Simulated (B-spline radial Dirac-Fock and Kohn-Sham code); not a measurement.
**Core-hole lifetimes of Cm²⁺**

System: curium as Cm²⁺, [Rn] 5f8.

Level of theory: a relativistic independent-particle model: LDA orbitals of the hole state, radiative multipoles to third order, Auger rates from the Coulomb interaction with a continuum orbital, Dirac-Fock energies; a B-spline atomic structure program.

Partial widths are in eV. Coster-Kronig decay leaves a hole in the same principal shell; its rates are the weakest part of the model, often 1.5 to 2.5 times too large and more for N holes. Holes without an open Auger channel, or with an unreliable SCF state, are not listed.

| hole | radiative | Auger | Coster-Kronig | total | fluorescence yield | lifetime (fs) |
| --- | --- | --- | --- | --- | --- | --- |
| 1s | 108 | 2.22 | 0 | 110 | 0.980 | 0.00599 |
| 2s | 3.06 | 2.30 | 11.5 | 16.9 | 0.181 | 0.0390 |
| 2p1/2 | 5.24 | 3.14 | 2.53 | 10.9 | 0.481 | 0.0604 |
| 2p3/2 | 4.36 | 4.81 | 0 | 9.17 | 0.476 | 0.0718 |
| 3s | 0.150 | 1.75 | 18.1 | 20.0 | 0.00751 | 0.0329 |
| 3p1/2 | 0.161 | 1.85 | 13.4 | 15.4 | 0.0104 | 0.0426 |
| 3p3/2 | 0.181 | 2.67 | 8.62 | 11.5 | 0.0158 | 0.0574 |
| 3d3/2 | 0.242 | 3.68 | 0.360 | 4.28 | 0.0566 | 0.154 |
| 3d5/2 | 0.223 | 3.95 | 0 | 4.17 | 0.0533 | 0.158 |
| 4s | 0.00942 | 0.513 | 14.7 | 15.2 | 0.000621 | 0.0434 |
| 4p1/2 | 0.0115 | 0.554 | 12.0 | 12.6 | 0.000915 | 0.0524 |
| 4p3/2 | 0.00795 | 0.632 | 8.52 | 9.16 | 0.000869 | 0.0719 |
| 4d3/2 | 0.00546 | 0.759 | 5.88 | 6.64 | 0.000822 | 0.0991 |
| 4d5/2 | 0.00420 | 0.867 | 5.47 | 6.34 | 0.000663 | 0.104 |
| 4f5/2 | 0.000181 | 0.513 | 0 | 0.514 | 0.000352 | 1.28 |
| 4f7/2 | 0.000162 | 0.580 | 0 | 0.581 | 0.000278 | 1.13 |

Values without a named source are computed, but for edge energies of neutral atoms, which are taken from tables.
